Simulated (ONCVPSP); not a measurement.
**Building the ONCV potential for Po (PBE, fully relativistic).**

Po (Z = 84), optimised norm-conserving Vanderbilt (ONCV), made with ONCVPSP 4.0.1 (PBE, fully relativistic). Core [Xe] 4f14 5d10, reference 6s2 6p4. Waves: 6s: rc 1.50 bohr, ncon 4, nbas 7, qcut 5.6 1/bohr, 2 projectors, debl 2.2 Ha; 6p: rc 2.25 bohr, ncon 4, nbas 8, qcut 3.6 1/bohr, 2 projectors, debl 0.5 Ha; d scattering state at 0.45 Ha: rc 2.25 bohr, ncon 3, nbas 8, qcut 3.7 1/bohr, 2 projectors, debl 1.6 Ha. Local part: polynomial inside 1.15 bohr (lpopt 5, dvloc0 0 Ha). Core correction: Teter function, fcfact 1.5, rcfact 1.6.

Open shells are filled in proportion to 2j + 1.

All-electron outer shells of the reference configuration (PBE, scalar-relativistic, ld1.x):

| shell | level (eV) | outermost node (bohr) | outermost maximum (bohr) |
| --- | --- | --- | --- |
| 5p | -106.19 | 0.47 | 0.83 |
| 5d | -33.23 | 0.50 | 0.99 |
| 6s | -16.91 | 0.96 | 1.79 |
| 6p | -5.62 | 1.11 | 2.30 |

Question: Does this generation succeed?

Answer: No. ONCVPSP 4.0.1 stopped with "optimize: ERROR ps0norm > uunorm, code will stop": the continuity conditions at rc already need more norm inside rc than the all-electron wave has, so norm conservation cannot be met. It happened in the s channel.

The ONCVPSP run behind this lasted 0.36 s of wall time on one thread (processor not recorded).
